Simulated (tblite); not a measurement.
1-cyclopropyl-4-methylbenzene, C10H12.
SMILES with atom numbers: `[CH3:1][c:2]1[cH:3][cH:4][c:5]([CH:6]2[CH2:7][CH2:8]2)[cH:9][cH:10]1` (hydrogens: H11, H12, H13 on C1; H14 on C3; H15 on C4; H16 on C6; H17, H18 on C7; H19, H20 on C8; H21 on C9; H22 on C10)

Computed with GFN2-xTB (tblite), gas phase: L-BFGS steps from a force-field or distance-geometry start until the largest atomic force falls under 0.01 eV/Å.

Step 8: E = -748.3658 eV
```
atom  x, y, z in Å  |  force x, y, z in eV/Å
C1      3.5878   -0.1034   -0.8744   -0.039  -0.021   0.011
C2      2.1439   -0.1113   -0.4647   -0.084   0.006  -0.020
C3      1.1831    0.5776   -1.1928   -0.026   0.040  -0.028
C4     -0.1517    0.5618   -0.8306   -0.013   0.029  -0.027
C5     -0.5857   -0.1505    0.2823    0.043  -0.041   0.002
C6     -2.0045   -0.1971    0.7070    0.081  -0.005   0.014
C7     -3.1417   -0.2252   -0.2825    0.015   0.043   0.029
C8     -2.9289    0.9859    0.5672   -0.005  -0.046  -0.039
C9      0.3766   -0.8491    1.0096    0.024   0.006  -0.010
C10     1.7101   -0.8284    0.6419   -0.001  -0.019   0.042
H11     3.7902   -0.9263   -1.5609   -0.041  -0.018  -0.019
H12     3.8479    0.8233   -1.3825   -0.032  -0.003   0.033
H13     4.2381   -0.2305   -0.0115   -0.020   0.032   0.018
H14     1.4844    1.1417   -2.0618    0.023   0.054  -0.075
H15    -0.8606    1.1178   -1.4280    0.008  -0.013   0.011
H16    -2.1427   -0.7978    1.5987   -0.043  -0.005   0.016
H17    -2.9084   -0.1630   -1.3357    0.016  -0.019   0.056
H18    -3.9854   -0.8632   -0.0586    0.050   0.012  -0.044
H19    -3.6283    1.1735    1.3705    0.060   0.025  -0.040
H20    -2.5509    1.8832    0.0982    0.012  -0.054   0.044
H21     0.0839   -1.4204    1.8809   -0.035   0.031  -0.030
H22     2.4323   -1.3792    1.2262    0.007  -0.034   0.053
```

Step 9: E = -748.3675 eV
```
atom  x, y, z in Å  |  force x, y, z in eV/Å
C1      3.5862   -0.1042   -0.8741   -0.068  -0.015   0.011
C2      2.1411   -0.1115   -0.4644   -0.064   0.001  -0.020
C3      1.1813    0.5791   -1.1941    0.011   0.036  -0.036
C4     -0.1532    0.5631   -0.8320    0.004   0.004   0.003
C5     -0.5845   -0.1507    0.2816    0.031  -0.019  -0.020
C6     -2.0014   -0.1978    0.7073    0.004   0.009   0.004
C7     -3.1400   -0.2234   -0.2831    0.045  -0.027   0.019
C8     -2.9273    0.9855    0.5653    0.035  -0.022   0.013
C9      0.3758   -0.8494    1.0102    0.028  -0.003   0.002
C10     1.7091   -0.8293    0.6437    0.032  -0.003   0.007
H11     3.7880   -0.9273   -1.5616   -0.039   0.003   0.001
H12     3.8442    0.8238   -1.3816   -0.024  -0.017   0.034
H13     4.2353   -0.2302   -0.0099   -0.021   0.028   0.002
H14     1.4833    1.1446   -2.0641    0.015   0.018  -0.024
H15    -0.8636    1.1180   -1.4279    0.005  -0.006   0.006
H16    -2.1377   -0.7999    1.5998   -0.057   0.023  -0.017
H17    -2.9054   -0.1632   -1.3364    0.013  -0.017   0.065
H18    -3.9815   -0.8638   -0.0588    0.034   0.014  -0.045
H19    -3.6240    1.1732    1.3703    0.042   0.029  -0.036
H20    -2.5484    1.8832    0.0975    0.013  -0.058   0.044
H21     0.0806   -1.4201    1.8814   -0.027   0.035  -0.037
H22     2.4317   -1.3803    1.2292   -0.010  -0.012   0.025
```

Step 10: E = -748.3687 eV
```
atom  x, y, z in Å  |  force x, y, z in eV/Å
C1      3.5838   -0.1050   -0.8736   -0.068  -0.006   0.008
C2      2.1380   -0.1117   -0.4645   -0.014  -0.001  -0.022
C3      1.1803    0.5809   -1.1957    0.006   0.021  -0.021
C4     -0.1543    0.5640   -0.8328    0.039  -0.004  -0.001
C5     -0.5830   -0.1512    0.2807    0.002  -0.006  -0.014
C6     -1.9989   -0.1983    0.7078   -0.037   0.011  -0.007
C7     -3.1381   -0.2225   -0.2830    0.060  -0.071   0.012
C8     -2.9257    0.9848    0.5642    0.061  -0.004   0.048
C9      0.3756   -0.8497    1.0107    0.052   0.000  -0.010
C10     1.7092   -0.8299    0.6450    0.004   0.007  -0.007
H11     3.7857   -0.9281   -1.5620   -0.038   0.016   0.017
H12     3.8412    0.8237   -1.3802   -0.021  -0.022   0.029
H13     4.2329   -0.2293   -0.0087   -0.029   0.018  -0.011
H14     1.4829    1.1470   -2.0664    0.008  -0.006   0.010
H15    -0.8655    1.1181   -1.4278   -0.005   0.001   0.000
H16    -2.1356   -0.8010    1.6003   -0.056   0.034  -0.030
H17    -2.9031   -0.1637   -1.3357    0.020  -0.011   0.042
H18    -3.9781   -0.8641   -0.0599    0.011   0.003  -0.035
H19    -3.6203    1.1737    1.3696    0.017   0.027  -0.015
H20    -2.5464    1.8821    0.0979    0.025  -0.036   0.027
H21     0.0777   -1.4192    1.8811   -0.024   0.025  -0.022
H22     2.4312   -1.3814    1.2318   -0.014   0.004   0.002
```

Task: Estimate the geometry and energy of step 11. (The exact step hangs on the optimiser's Hessian estimate; all steps are aligned on step 10, rigid shifts and turns removed.)

Result: E = -748.3697 eV, largest force 0.092 eV/Å
```
atom  x, y, z in Å  |  force x, y, z in eV/Å
C1      3.5805   -0.1058   -0.8730   -0.038   0.004   0.000
C2      2.1350   -0.1119   -0.4651    0.013  -0.008  -0.002
C3      1.1792    0.5827   -1.1973    0.030   0.001  -0.012
C4     -0.1546    0.5649   -0.8337    0.015  -0.013   0.011
C5     -0.5816   -0.1518    0.2798   -0.005   0.016  -0.021
C6     -1.9967   -0.1985    0.7080   -0.038  -0.004  -0.003
C7     -3.1354   -0.2229   -0.2826    0.050  -0.077   0.003
C8     -2.9232    0.9838    0.5640    0.061   0.009   0.057
C9      0.3763   -0.8497    1.0107    0.011  -0.002  -0.002
C10     1.7091   -0.8304    0.6460    0.019   0.018  -0.037
H11     3.7829   -0.9284   -1.5621   -0.035   0.018   0.024
H12     3.8382    0.8233   -1.3784   -0.019  -0.016   0.016
H13     4.2302   -0.2282   -0.0080   -0.036   0.006  -0.014
H14     1.4828    1.1491   -2.0683    0.003  -0.021   0.033
H15    -0.8671    1.1180   -1.4275   -0.009   0.006  -0.003
H16    -2.1349   -0.8012    1.6001   -0.048   0.030  -0.024
H17    -2.9006   -0.1644   -1.3343    0.032  -0.006   0.007
H18    -3.9750   -0.8642   -0.0615   -0.013  -0.013  -0.019
H19    -3.6168    1.1747    1.3686   -0.007   0.023   0.011
H20    -2.5440    1.8805    0.0988    0.041  -0.007   0.004
H21     0.0748   -1.4179    1.8803   -0.014   0.016  -0.010
H22     2.4304   -1.3822    1.2340   -0.014   0.019  -0.019
```

The energy changes by -0.0010 eV. The first-order estimate −F·Δx gives -0.0015 eV and the mean of the old and new forces, exact on a quadratic surface, -0.0010 eV. The step makes an angle of 57° with the force vector and moves no atom by more than 0.004 Å.

Run on one thread of an Arm Neoverse N1, shared host.
